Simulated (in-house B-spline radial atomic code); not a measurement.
# Binding energies in Hs+

NIST's tabulated ground configuration is [Rn] 5f14 6d5 7s2; each binding energy is the energy of the ion with one electron taken from that subshell, relaxed, less that of the parent. Computed with an all-electron radial atomic-structure program (B-spline basis): Dirac-Kohn-Sham LDA VWN5, spherical fractional occupations, Fermi nucleus of rms radius 5.96664 fm. Energies include first-order Breit, QED and recoil terms.

| subshell | X-ray name | binding energy (eV) | -ε (eV) | relaxation (eV) |
| --- | --- | --- | --- | --- |
| 1s | K | 173218 | 173360.4 | -1032.0 |
| 2s | L1 | 34613.6 | 34609.3 | -202.9 |
| 2p1/2 | L2 | 33744.4 | 33670.5 | -276.3 |
| 2p3/2 | L3 | 24936.6 | 24848.1 | -184.8 |
| 3s | M1 | 9192.7 | 9176.8 | -59.9 |
| 3p1/2 | M2 | 8742.6 | 8721.1 | -66.5 |
| 3p3/2 | M3 | 6637.3 | 6606.4 | -51.7 |
| 3d3/2 | M4 | 5935.7 | 5887.4 | -63.6 |
| 3d5/2 | M5 | 5558 | 5509.2 | -59.3 |
| 4s | N1 | 2579.2 | 2565.9 | -25.0 |
| 4p1/2 | N2 | 2359.8 | 2345.8 | -25.5 |
| 4p3/2 | N3 | 1769.1 | 1752.2 | -21.5 |
| 4d3/2 | N4 | 1426.2 | 1406.8 | -22.2 |
| 4d5/2 | N5 | 1326.9 | 1307.3 | -21.2 |
| 4f5/2 | N6 | 875.7 | 852.5 | -23.2 |
| 4f7/2 | N7 | 846.9 | 823.7 | -22.8 |
| 5s | O1 | 652.7 | 643.4 | -12.4 |
| 5p1/2 | O2 | 556.4 | 547.1 | -12.2 |
| 5p3/2 | O3 | 391.6 | 381.7 | -10.8 |
| 5d3/2 | O4 | 251 | 241.0 | -10.3 |
| 5d5/2 | O5 | 227.1 | 217.1 | -10.1 |
| 6s | P1 | 120.9 | 114.1 | -7.5 |
| 6p1/2 | P2 | 88.25 | 81.64 | -7.11 |
| 5f5/2 | - | 63.99 | 54.93 | -8.83 |
| 5f7/2 | - | 59.43 | 50.43 | -8.69 |
| 6p3/2 | P3 | 57.05 | 50.87 | -6.28 |
| 7s | - | 19.92 | 15.95 | -4.04 |
| 6d | - | 19.5 | 14.45 | -5.02 |

Relaxation = -ε minus the binding energy without Breit, QED and recoil terms. With a density functional, K lines can miss by some tenths of a per cent, more in light atoms.

Emission lines follow as differences of binding energies, with λ = 12398.42 eV·Å / E:

```tsv
line	holes	energy (eV)	wavelength (Å)
K-L3	1s → 2p3/2	148280.9	0.083614
K-L2	1s → 2p1/2	139473.1	0.088895
K-M3	1s → 3p3/2	166580.2	0.074429
L3-M5	2p3/2 → 3d5/2	19378.6	0.6398
L2-M4	2p1/2 → 3d3/2	27808.7	0.44585
L1-M3	2s → 3p3/2	27976.3	0.44318
L3-M1	2p3/2 → 3s	15743.9	0.78751
L2-N4	2p1/2 → 4d3/2	32318.2	0.38364
M5-N7	3d5/2 → 4f7/2	4711.1	2.6317
M4-N6	3d3/2 → 4f5/2	5060.0	2.4503
```

**Question.** What screening constant σ does Moseley's law, E = (3/4)·13.6057 eV·(Z - σ)², need for K-L3?

**Answer.** σ = -12.55.

Moseley's non-relativistic formula needs a falling, then negative, screening constant for heavy elements, because relativity binds the 1s electron more strongly than the formula allows.

**Question.** What does it cost to remove both a 1s and a 2p1/2 electron?

**Answer.** 207870 eV, which is 907.5 eV more than the two single binding energies together.

**Question.** What does it cost to remove both a 3d5/2 and a 4f5/2 electron?

**Answer.** 6491.9 eV, which is 58.23 eV more than the two single binding energies together.

**Question.** What does it cost to remove both a 5d5/2 and a 5d3/2 electron?

**Answer.** 499.57 eV, which is 21.51 eV more than the two single binding energies together.

Timing: 42 timed runs behind this took 2.1 to 2.8 s of wall time each (median 2.3 s), on one thread (processor not recorded).
